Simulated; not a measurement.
`[CH3][AlH][BH]N` + `N=CO` → `NB/N=C/O` + `[CH3][AlH2]`  (cleavage of the B–Al bond)

Computed with an electronic-structure code on PBE0-D4/def2-TZVP structures; ΔE is electronic, products minus reactants. CCSD(T)/CBS adds triple-zeta CCSD(T) − MP2 to the extrapolated MP2 energy (def2 sets, frozen cores). This one scheme is used for every species. DFT in def2-TZVPP. HSE06 is defined as in plane-wave codes. One conformer a species, not always the lowest.

**Question.** Is it downhill or uphill in electronic energy at CCSD(T)/CBS, and by how much? (An estimate is asked.)

**Answer.** Computed: Downhill: ΔE = -100.5 kJ/mol.

**Question.** What do these levels give: revPBE-D4, BHLYP-D4, ωB97X-V, ωB97M-V, B2PLYP, PBE-QIDH, HSE06, RPA@PBE/def2-TZVPP, HF/def2-TZVPP, MP2/def2-QZVPP, MP2/CBS(def2), CCSD/CBS(def2)? (Best estimate.)

**Answer.** The calculation gave: revPBE-D4 -97.2, BHLYP-D4 -113.0, ωB97X-V -103.1, ωB97M-V -107.1, B2PLYP -108.2, PBE-QIDH -105.9, HSE06 -99.6, RPA@PBE/def2-TZVPP -95.5, HF/def2-TZVPP -120.2, MP2/def2-QZVPP -109.9, MP2/CBS(def2) -109.6, CCSD/CBS(def2) -101.5 kJ/mol.

Largest T1 diagnostic among the species: 0.015.

From PBE to PBE0 (25 % exact exchange), in def2-TZVPP and without D4, ΔE moves by −4.3 kJ/mol. Leaving LDA and LC-ωPBE aside and taking each functional with its dispersion term where it has one, the values, not all of them listed here, spread over 25.2 kJ/mol, from B97M-V to PBE-D4. LDA lies −11.2 kJ/mol from PBE without D4. At CCSD(T), def2-SVP lies −9.8 kJ/mol from the extrapolated value and def2-TZVPP −0.3 kJ/mol.

Wall-clock times of runs on species here (6 to 11 atoms): revPBE-D4/def2-TZVPP single point (4 runs), 0.75 to 4.3 s each; LC-wPBE/def2-TZVPP single point (3 runs), 0.9 to 5.5 s each; PBE0-D4/def2-TZVP relaxation (4 runs), 4.3 s to 2.1 min each; CCSD(T)/def2-QZVPP single point (2 runs), 6.2 to 9.2 min each. They ran on 2 threads of various Arm Neoverse processors (where recorded). Some hosts were shared with other jobs. The program was a development build.
